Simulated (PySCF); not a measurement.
# At(82+): ionisation energy

At(82+) [He] 2s1 [2s1/2^1, M_J = 1/2] → At(83+) 1s2, as a difference of total energies. All numbers are calculated (PySCF 2.14, the two-component X2C-1e Hamiltonian, in an even-tempered Gaussian basis (16 s from 78 bohr⁻², ratio 2.4; 13 p from 100 bohr⁻², ratio 2.4; 5 d from 310 bohr⁻², ratio 2.6; 4 f from 470 bohr⁻², ratio 2.6)). Correlated levels: nothing frozen; the 22 highest virtual spinors dropped. "Screened" scales the spin-orbit matrix elements by Boettger's factors to mimic the two-electron term; Breit and QED terms are absent.

```tsv
method	ionisation energy (eV)
GHF (screened spin-orbit)	27182.6
GMP2 (screened spin-orbit)	27182.9
```

For this ion Breit and QED terms and the two-electron picture change, all absent here, outweigh the correlation shift from GHF to GMP2.

For comparison: 27139 ± 0.4 eV (theoretical estimate listed by NIST; NIST Atomic Spectra Database, ionization energies).
